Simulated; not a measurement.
The numbers below are computed, except where a source is named.
Ionisation of the dubnium ion Db3+, [Rn] 5f14 6d2, to Db4+, [Rn] 5f14 6d1, under several functionals. Scalar-relativistic Kohn-Sham, spin-polarised, spherical densities, finite nucleus; open shells are filled with parallel spins first (spin-orbit coupling, left out, can overturn this in heavy ions); a radial shooting solver on a logarithmic mesh with Libxc functionals.

| functional | E(Db3+) (hartree) | Exc (hartree) | IE (eV) | -e(HOMO) (eV) | <r> HOMO (bohr) | IE error (eV) |
|---|---|---|---|---|---|---|
| r2SCAN | -39451.3952 | -602.5275 | 33.019 | 27.933 | 2.041 | +0.019 |
| OLYP | -39458.4167 | -614.9490 | 33.057 | 27.870 | 2.042 | +0.057 |
| exchange-only B88 | -39442.2197 | -598.2199 | 32.301 | 27.185 | 2.084 | -0.699 |
| HCTH/407 | -39464.9747 | -621.7867 | 33.270 | 28.121 | 2.021 | +0.270 |
| SOGGA | -39436.7453 | -592.9542 | 33.117 | 27.955 | 2.053 | +0.117 |
| RPBE | -39447.5392 | -603.6669 | 33.059 | 27.899 | 2.057 | +0.059 |
| PBEsol | -39437.5782 | -593.7916 | 33.225 | 28.060 | 2.052 | +0.225 |
| SCAN | -39452.3200 | -603.8486 | 33.453 | 28.288 | 2.038 | +0.453 |
| AM05 | -39428.9810 | -585.3620 | 33.204 | 28.038 | 2.049 | +0.204 |
| LDA (Slater exchange, VWN5 correlation) | -39427.8364 | -584.1703 | 33.504 | 28.301 | 2.054 | +0.504 |

NIST Atomic Spectra Database: 33 eV (theoretical). Closest: r2SCAN. The Delta-SCF values span 1.20 eV, the total energies 37.14 hartree. The highest occupied level is 6d. Open shells are spherical and high-spin; term and fine-structure splittings are not resolved. Spin-orbit splitting is averaged out at the scalar-relativistic level.

Run times: 20 timed runs behind this took 0.3 to 0.36 s of wall time each (median 0.34 s), on one thread (processor not recorded).
